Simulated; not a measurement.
Consider the formal exchange of groups at the Al–C bond: `[CH3][Al]([NH2])[CH]=O` + `[AlH3]` → `[CH3][Al]([NH2])[AlH2]` + `C=O`.

Isolated molecules relaxed with PBE0-D4/def2-TZVP; ΔE leaves out vibrations. CBS: MP2 limit from def2 TZ/QZ plus the TZ coupled-cluster correction, frozen cores. This one scheme is used for every species. DFT in def2-TZVPP. Each species was taken in one conformer, which may not be the lowest.

```csv
level,ΔE (kJ/mol),difference from CCSD(T)/CBS
PBE-D4,-25.0,-6.6
r2SCAN-D4,-16.8,1.6
PBE,-26.0,-7.6
PBE0,-27.2,-8.8
MP2/def2-TZVPP,-14.5,3.9
SCS-MP2/def2-TZVPP,-14.6,3.8
MP2/def2-QZVPP,-12.8,5.6
SCS-MP2/def2-QZVPP,-12.9,5.5
MP2/CBS(def2),-12.0,6.4
CCSD/CBS(def2),-18.6,-0.2
CCSD(T)/CBS,-18.4,0
```

Largest T1 diagnostic among the species: 0.015.

CCSD(T)/CBS has its own doubt, a few kJ/mol and more with outer-core shells, so smaller differences from it don't rank the levels.

Wall times of runs on species here: CCSD(T)/def2-TZVPP single point (4 runs), 0.85 s to 6.6 min each. They ran on 2 to 4 threads of Arm Neoverse V1 or Arm Neoverse V2 (where recorded). Some shared hosts; development build.
